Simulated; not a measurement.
Problem. These are the eigenvalues of the occupied orbitals of an atom or ion with whole-number occupations (eV). All-electron calculation, Dirac Kohn-Sham, PBE, spin-unpolarised, spherical densities, point nucleus. Program: a radial shooting solver on a logarithmic mesh with Libxc functionals.

1s1/2: -93122.12
2s1/2: -16797.02
2p1/2: -16143.05
2p3/2: -13686.01
3s1/2: -4081.768
3p1/2: -3786.603
3p3/2: -3234.550
3d3/2: -2753.866
3d5/2: -2637.335
4s1/2: -955.1119
4p1/2: -826.2808
4p3/2: -689.3272
4d3/2: -480.5593
4d5/2: -455.0141
4f5/2: -183.5268
5s1/2: -179.0124
4f7/2: -177.5499
5p1/2: -133.7102
5p3/2: -106.5792
5d3/2: -42.8828
5d5/2: -39.4421
6s1/2: -24.3406
6p1/2: -14.5752
6p3/2: -11.8277

Which element is it, and in what charge state? The configuration may be excited. Open shells, if any, fill j = l - 1/2 first.

Solution. Z = 84, polonium, charge +1: Po+ in [Hg] 6p3. The list shows which subshells hold electrons but not how many an open one holds; the 1s level, -3422.2 hartree, gives Z - s = 82.7 by -(Z - s)^2/2, which with screening and relativity narrows Z to a few neighbours, and the depths of the outer levels then fix element, charge and occupations together.

Run time: the calculation behind this took 0.25 s on one thread (processor not recorded).
